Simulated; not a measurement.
Calculated with an electronic-structure code (gas phase, PBE0-D4/def2-TZVP geometries, no zero-point term in ΔE). CCSD(T)/CBS is the MP2 limit (def2-TZVPP, def2-QZVPP) plus CCSD(T) − MP2 in def2-TZVPP, frozen cores. This one scheme is used for every species. DFT in def2-TZVPP. One conformer a species, not always the lowest. Close contacts that the SMILES don't draw, and that count in the energies: F···Al 2.06 Å in `[CH3][AlH][SiH2]CF`.

Reaction (hydrogenolysis of the Si–Al bond): `[CH3][AlH][SiH2]CF` + H₂ → `FC[SiH3]` + `[CH3][AlH2]`

Q: Is it downhill or uphill in electronic energy at CCSD(T)/CBS, and by how much? (Estimate.)

A: Computed: Uphill: ΔE = +11.7 kJ/mol.

Q: What do these levels give: PBE-D4, r2SCANh-D4, BHLYP-D4, PBE, r2SCAN, CCSD/def2-SVP? (Estimate.)

A: The calculation gave: PBE-D4 23.3, r2SCANh-D4 16.6, BHLYP-D4 -1.3, PBE 15.5, r2SCAN 17.0, CCSD/def2-SVP 4.2 kJ/mol.

Largest T1 diagnostic among the species: 0.012.

From r2SCAN to r2SCAN0 (25 % exact exchange), in def2-TZVPP and without D4, ΔE moves by −7.2 kJ/mol. The D4 term adds +12.4 kJ/mol with B3LYP and +7.1 kJ/mol with PBE0; it sums over pairs of atoms, weighted by their polarisabilities, and B3LYP, whose exchange is more repulsive, gets the larger term. In def2-TZVPP, CCSD(T) changes the Hartree–Fock value by +46.2 kJ/mol (the triples alone add +8.6 kJ/mol) and MP2 changes it by +45.1 kJ/mol.

B3LYP here is the variant with VWN-RPA as its local correlation; programs differ in this.

Wall times of runs on species here (2 to 13 atoms): CCSD(T)/def2-SVP single point (4 runs), 0.1 to 7 s each on 2 to 4 threads; BHLYP-D4/def2-TZVPP single point (4 runs), 0.1 to 4 s each on 2 to 4 threads; CCSD(T)/def2-TZVPP single point (4 runs), 0.1 s to 4.1 min each on 2 to 4 threads; CCSD(T)/def2-QZVPP single point (2 runs), 0.15 s to 6.2 min each on 2 threads. The processor was Arm Neoverse V2 (where recorded). Some hosts were shared, and the program was a development build.
